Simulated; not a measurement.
Species: Th31+. Configuration: [Kr] 4d10 4f13 (the NIST ground configuration). Calculated with a radial shooting solver on a logarithmic mesh with Libxc functionals: non-relativistic Kohn-Sham, LB94 model potential, spin-polarised, spherical densities, point nucleus; open shells are filled with parallel spins first (spin-orbit coupling, left out, can overturn this in heavy ions); relativity is left out, which matters for an element this heavy.

X-ray form factor f0, the Fourier transform of the density (f0(0) = 59):

sin(theta)/lambda (1/angstrom)  f0 (electrons)
0.05                                    58.906
0.1                                     58.626
0.15                                    58.164
0.2                                     57.525
0.25                                    56.718
0.3                                     55.755
0.4                                     53.410
0.5                                     50.606
0.6                                     47.474
0.8                                     40.758
1                                       34.217
1.25                                    27.253
1.5                                     22.071
2                                       16.160

Time and hardware: the run behind this took 0.19 s of wall time on one thread (processor not recorded).
